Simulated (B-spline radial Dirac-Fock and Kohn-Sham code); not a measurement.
**Scattering functions of Es⁶⁸⁺**

System: the Es⁶⁸⁺ ion, configuration [Ar] 3d10 4s2 4p1.

These are calculated numbers from a B-spline atomic structure program; the model is relativistic Hartree-Fock (Dirac-Fock) wave functions, averaged over the configuration. f₀ is the Fourier transform of the spherical electron density, S the Waller-Hartree incoherent function, and s = sin θ/λ.

```
s (Å⁻¹)      f₀       S
      0  31.000   0.000
   0.07  30.979   0.023
   0.09  30.965   0.039
    0.1  30.957   0.048
   0.12  30.938   0.069
   0.15  30.903   0.107
   0.18  30.860   0.154
   0.22  30.791   0.228
   0.26  30.709   0.317
   0.31  30.588   0.448
   0.37  30.416   0.631
   0.45  30.143   0.917
   0.54  29.780   1.289
   0.65  29.262   1.806
   0.78  28.555   2.484
   0.94  27.566   3.382
   1.12  26.335   4.431
   1.35  24.645   5.769
   1.62  22.597   7.280
   1.95  20.143   9.016
   2.34  17.461  10.920
   2.82  14.594  13.047
   3.38  11.860  15.215
```

f₀ starts at the number of electrons, 31, and has fallen to half at s ≈ 2.67 Å⁻¹. The sum of ⟨r²⟩ over the electrons is 0.5894 bohr².
